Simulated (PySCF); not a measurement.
A geometry optimisation, step by step.

Compound: C8H13F2 (charge +1).
Atom-mapped SMILES: `[F:1][CH:2]([F:3])[CH2:4][C+:5]1[CH2:6][CH2:7][CH2:8][CH2:9][CH2:10]1` (hydrogens: H11 on C2; H12, H13 on C4; H14, H15 on C6; H16, H17 on C7; H18, H19 on C8; H20, H21 on C9; H22, H23 on C10)

Method: PBE0-D3(BJ)/def2-SVP geometry optimisation, gas phase (PySCF 2.14.0); density fitting, grid level 1; the optimiser is geomeTRIC in internal coordinates, started from a GFN2-xTB structure with every atom displaced at random (about 0.01 Å). The frame can shift and turn from step to step; on so coarse a grid that alone can change the energy by a few meV, and forces under 0.02 eV/Å are noise.

Step 0: E = -13909.2419 eV, largest atomic force 2.254 eV/Å
```
atom  x, y, z in Å  |  force x, y, z in eV/Å
F1      2.219   -0.515   -1.747   -0.219  -0.219  -0.193
C2      2.690   -0.071   -0.578    0.242   0.460  -0.195
F3      2.528    1.268   -0.560    0.079  -0.117   0.119
C4      1.937   -0.706    0.592   -1.993   0.050  -1.052
C5      0.467   -0.351    0.478    1.622   0.209   0.438
C6      0.027    0.903    1.080   -0.733  -0.493   0.212
C7     -1.452    1.206    1.028   -0.307   0.657  -0.564
C8     -2.071    0.691   -0.265   -1.103  -0.565   1.287
C9     -1.874   -0.814   -0.340   -0.164   0.064  -1.268
C10    -0.390   -1.169   -0.325   -1.101   0.447  -0.609
H11     3.757   -0.311   -0.524    0.273   0.010   0.112
H12     2.065   -1.785    0.526    0.159  -0.367   0.024
H13     2.325   -0.323    1.507    0.633   0.408   1.030
H14     0.575    1.684    0.541    0.642   0.276  -0.391
H15     0.423    0.999    2.100    0.387  -0.058   0.182
H16    -1.612    2.297    1.122    0.128  -0.241   0.044
H17    -1.954    0.755    1.882   -0.216  -0.222   0.373
H18    -3.162    0.912   -0.261    0.449   0.001  -0.116
H19    -1.641    1.176   -1.119    0.417   0.528  -0.895
H20    -2.394   -1.306    0.483   -0.096  -0.190   0.309
H21    -2.336   -1.207   -1.283    0.335   0.104   0.606
H22     0.039   -1.089   -1.365    0.178   0.169   0.299
H23    -0.219   -2.221   -0.149    0.387  -0.914   0.253
```

Step 1: E = -13909.4330 eV, largest atomic force 0.419 eV/Å
```
atom  x, y, z in Å  |  force x, y, z in eV/Å
F1      2.456   -0.634   -1.445    0.059   0.104   0.091
C2      2.811   -0.154   -0.238   -0.015  -0.132  -0.038
F3      2.731    1.183   -0.271   -0.010   0.071  -0.070
C4      1.844   -0.706    0.841    0.344   0.089   0.222
C5      0.457   -0.314    0.534   -0.394  -0.041   0.049
C6     -0.049    0.972    0.995    0.232   0.038  -0.012
C7     -1.536    1.253    0.834   -0.029  -0.105   0.094
C8     -2.087    0.667   -0.456    0.124   0.142  -0.297
C9     -1.816   -0.826   -0.529   -0.008  -0.098   0.158
C10    -0.338   -1.141   -0.359    0.269  -0.249   0.116
H11     3.851   -0.454   -0.019   -0.087  -0.003   0.005
H12     1.971   -1.800    0.845   -0.057   0.060  -0.002
H13     2.189   -0.291    1.811   -0.163  -0.121  -0.303
H14     0.573    1.676    0.375   -0.012  -0.117   0.030
H15     0.356    1.176    2.003   -0.045   0.058  -0.002
H16    -1.698    2.337    0.883   -0.023   0.050   0.009
H17    -2.067    0.820    1.700    0.012   0.043  -0.048
H18    -3.165    0.855   -0.530   -0.059   0.014   0.028
H19    -1.632    1.176   -1.333   -0.070  -0.087   0.191
H20    -2.378   -1.351    0.266    0.050   0.030  -0.103
H21    -2.148   -1.256   -1.483   -0.083   0.008  -0.011
H22     0.236   -0.937   -1.304    0.038   0.015  -0.064
H23    -0.100   -2.216   -0.208   -0.075   0.230  -0.042
```

Step 2: E = -13909.4433 eV, largest atomic force 0.128 eV/Å
```
atom  x, y, z in Å  |  force x, y, z in eV/Å
F1      2.458   -0.605   -1.449   -0.005   0.011   0.047
C2      2.797   -0.128   -0.239   -0.025  -0.086  -0.067
F3      2.693    1.208   -0.274    0.016   0.039   0.007
C4      1.843   -0.704    0.839    0.116  -0.047  -0.026
C5      0.446   -0.335    0.540   -0.031   0.102   0.068
C6     -0.039    0.957    0.999   -0.098  -0.018   0.024
C7     -1.524    1.252    0.834    0.002   0.004   0.025
C8     -2.075    0.664   -0.457    0.010   0.029  -0.071
C9     -1.818   -0.835   -0.525    0.011  -0.001   0.021
C10    -0.341   -1.161   -0.356    0.064  -0.013  -0.014
H11     3.838   -0.412   -0.016    0.003   0.010   0.020
H12     1.982   -1.794    0.842    0.012  -0.001  -0.016
H13     2.172   -0.287    1.803   -0.024  -0.022  -0.035
H14     0.595    1.639    0.371    0.006  -0.032  -0.025
H15     0.365    1.171    2.005   -0.018   0.017  -0.012
H16    -1.676    2.339    0.875   -0.011   0.001   0.002
H17    -2.062    0.832    1.700   -0.002   0.007  -0.004
H18    -3.154    0.865   -0.530    0.002  -0.014   0.011
H19    -1.616    1.166   -1.328   -0.002  -0.015   0.030
H20    -2.383   -1.354    0.266    0.001   0.003  -0.005
H21    -2.164   -1.257   -1.479   -0.021   0.001   0.008
H22     0.237   -0.956   -1.302    0.002   0.010   0.009
H23    -0.111   -2.231   -0.208   -0.009   0.018   0.004
```

Step 3: E = -13909.4438 eV, largest atomic force 0.136 eV/Å
```
atom  x, y, z in Å  |  force x, y, z in eV/Å
F1      2.439   -0.597   -1.462    0.003  -0.017  -0.006
C2      2.797   -0.134   -0.254   -0.015   0.010  -0.003
F3      2.714    1.205   -0.280   -0.023  -0.006   0.034
C4      1.851   -0.706    0.832   -0.050   0.078  -0.055
C5      0.449   -0.323    0.555    0.001  -0.022  -0.043
C6     -0.052    0.964    1.010    0.006  -0.046   0.074
C7     -1.538    1.251    0.837    0.021   0.013  -0.026
C8     -2.077    0.659   -0.456   -0.050  -0.022   0.045
C9     -1.808   -0.837   -0.520    0.026   0.013  -0.051
C10    -0.328   -1.151   -0.346   -0.101   0.053  -0.074
H11     3.836   -0.434   -0.040    0.030   0.001   0.000
H12     1.979   -1.797    0.823   -0.003  -0.012  -0.004
H13     2.191   -0.302    1.793    0.052   0.039   0.096
H14     0.581    1.642    0.379    0.032   0.022  -0.040
H15     0.344    1.191    2.016    0.022   0.007   0.001
H16    -1.698    2.338    0.875    0.018  -0.015   0.008
H17    -2.079    0.832    1.700   -0.005  -0.014   0.012
H18    -3.157    0.851   -0.534    0.019  -0.016  -0.001
H19    -1.616    1.163   -1.323    0.027   0.022  -0.043
H20    -2.371   -1.360    0.269   -0.015  -0.008   0.036
H21    -2.153   -1.262   -1.473    0.012  -0.013   0.010
H22     0.253   -0.939   -1.290   -0.017   0.000   0.024
H23    -0.092   -2.218   -0.199    0.010  -0.069   0.006
```

Step 4: E = -13909.4458 eV, largest atomic force 0.055 eV/Å
```
atom  x, y, z in Å  |  force x, y, z in eV/Å
F1      2.446   -0.589   -1.459    0.006   0.009   0.005
C2      2.797   -0.124   -0.249   -0.013  -0.021   0.005
F3      2.700    1.214   -0.271    0.004   0.014  -0.006
C4      1.851   -0.703    0.831   -0.014   0.010  -0.017
C5      0.448   -0.329    0.549    0.019   0.008   0.006
C6     -0.047    0.959    1.006   -0.026  -0.029   0.038
C7     -1.532    1.249    0.837    0.005   0.004  -0.009
C8     -2.078    0.658   -0.455   -0.012   0.001   0.007
C9     -1.813   -0.840   -0.519    0.009   0.001  -0.006
C10    -0.334   -1.157   -0.350   -0.012   0.006  -0.030
H11     3.838   -0.414   -0.033    0.004   0.006  -0.006
H12     1.987   -1.794    0.822   -0.003  -0.003  -0.002
H13     2.187   -0.297    1.795    0.005   0.004   0.019
H14     0.586    1.635    0.371    0.012   0.001  -0.020
H15     0.354    1.185    2.011    0.007   0.010  -0.007
H16    -1.689    2.336    0.875    0.002  -0.002   0.004
H17    -2.073    0.831    1.702   -0.002  -0.005   0.001
H18    -3.157    0.851   -0.530    0.001  -0.003   0.001
H19    -1.617    1.159   -1.325    0.007   0.005  -0.006
H20    -2.376   -1.360    0.273   -0.001   0.002   0.010
H21    -2.161   -1.266   -1.470    0.000  -0.007   0.004
H22     0.244   -0.947   -1.295   -0.004   0.001   0.005
H23    -0.100   -2.226   -0.203    0.004  -0.012   0.003
```

Step 5: E = -13909.4460 eV, largest atomic force 0.035 eV/Å
```
atom  x, y, z in Å  |  force x, y, z in eV/Å
F1      2.449   -0.577   -1.461   -0.006   0.001   0.003
C2      2.798   -0.115   -0.250    0.007  -0.008  -0.001
F3      2.698    1.223   -0.267   -0.003   0.008   0.001
C4      1.852   -0.700    0.828   -0.001  -0.001  -0.003
C5      0.449   -0.330    0.547    0.011   0.011   0.011
C6     -0.048    0.957    1.006   -0.020  -0.018   0.021
C7     -1.533    1.246    0.838    0.001   0.002  -0.003
C8     -2.080    0.654   -0.453    0.001   0.001  -0.001
C9     -1.813   -0.844   -0.516   -0.001  -0.002   0.001
C10    -0.334   -1.159   -0.351    0.008  -0.001  -0.019
H11     3.840   -0.403   -0.034   -0.002   0.002   0.001
H12     1.990   -1.791    0.816    0.003   0.002  -0.002
H13     2.187   -0.297    1.795   -0.002  -0.004  -0.001
H14     0.584    1.631    0.366    0.004  -0.001  -0.012
H15     0.357    1.187    2.008    0.004   0.010  -0.007
H16    -1.689    2.333    0.876   -0.001   0.000   0.003
H17    -2.072    0.828    1.704   -0.001  -0.003  -0.001
H18    -3.159    0.846   -0.526   -0.002  -0.001  -0.001
H19    -1.620    1.155   -1.324    0.000   0.000   0.002
H20    -2.373   -1.363    0.280    0.004   0.003   0.003
H21    -2.164   -1.272   -1.465   -0.003  -0.004   0.003
H22     0.241   -0.948   -1.297   -0.002   0.000   0.000
H23    -0.097   -2.228   -0.204    0.001   0.002   0.002
```

Task: Summarise the path.

Result: The energy falls by 0.2041 eV from step 0 to step 5; nine tenths of that is first reached at step 1. It falls at every step. The largest force goes from 2.254 to 0.035 eV/Å. Among the bonds C4–C5 changes most, from 1.517 to 1.478 Å; the atoms move by 0.100 Å rms after alignment.

What follows is the cost of the whole optimisation. The run took 6.0 min on Intel Xeon at 2.50 GHz, one thread, no GPU, shared host with 64 logical CPUs at a one-minute load of 60, and the process peaked at 0.91 GiB of memory.
